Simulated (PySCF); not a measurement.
**Nuclear quadrupole coupling in Ni(AsH3)3(CO)**

Compound: Ni(AsH3)3(CO), CH9As3NiO (singlet state).
Geometry (PBE0-D3(BJ)/def2-SVP, Å), atoms numbered from 1 in this order:
```
atom  x, y, z in Å
Ni1   -0.238   -0.410   -0.206
As2   -0.194   -0.513    2.051
H3     0.478   -1.673    2.772
H4    -1.482   -0.608    2.856
H5     0.422    0.547    2.960
As6    1.908   -0.258   -0.897
H7     2.888    0.849   -0.523
H8     2.247   -0.204   -2.380
H9     2.893   -1.378   -0.595
As10  -1.294    1.513   -0.748
H11   -2.749    1.735   -0.362
H12   -1.503    1.893   -2.206
H13   -0.858    2.915   -0.334
C14   -1.021   -1.788   -0.927
O15   -1.529   -2.696   -1.417
```

Field gradients from the PBE0/pcSseg-1 (pcSseg-2 on Ni) density (PySCF, non-relativistic), principal values in atomic units, ordered |Vxx| ≤ |Vyy| ≤ |Vzz|:

```csv
atom,Vxx,Vyy,Vzz
Ni1,0.0508,0.0706,-0.1214
As2,1.0629,1.1052,-2.1681
As6,1.0582,1.1044,-2.1626
As10,1.0606,1.1034,-2.1640
O15,0.1132,0.1158,-0.2291
```

Find the asymmetry η = (Vxx − Vyy)/Vzz and the couplings χ = eQV/h (234.96 MHz × Q in barn × V in au), with Q(61Ni) = 0.162 b, Q(75As) = 0.314 b, Q(17O) = −0.0256 b.

```csv
atom,environment,nucleus,η,χzz (MHz),χxx (MHz),χyy (MHz)
Ni1,nickel bonded to 3 As and C,61Ni,0.16,-4.620,1.934,2.686
As2,arsenic bonded to Ni and 3 H,75As,0.02,-160.0,78.4,81.5
As6,arsenic bonded to Ni and 3 H,75As,0.02,-159.6,78.1,81.5
As10,arsenic bonded to Ni and 3 H,75As,0.02,-159.7,78.2,81.4
O15,oxygen bonded to C,17O,0.01,1.378,-0.681,-0.697
```

The gradient is axial or nearly so (η below 0.05) at As2, As6, As10 and O15. 

What is Vzz at As2 in SI units (1 au = 9.71736 × 10²¹ V/m²)?

-2.1681 au = -21.068 × 10²¹ V/m².

And the gradient at the other heavy atoms, for which no coupling is worked out here?

| atom | environment | Vzz (au) | η |
| --- | --- | --- | --- |
| C14 | carbon bonded to Ni and O | -0.772 | 0.00 |

Geometry: PBE0-D3(BJ)/def2-SVP; no solvent, vibrations or thermal averaging. The calculation is non-relativistic, for arsenic too. These gradients aren't converged with respect to the basis. Field gradients at transition-metal nuclei can change strongly with the functional.

The run behind these numbers computed NMR shieldings as well. Hardware: Arm Neoverse V1, one thread, shared host. Cost: 2.3 min of wall time (grids of density and orbitals included), 1.5 GiB resident at most.
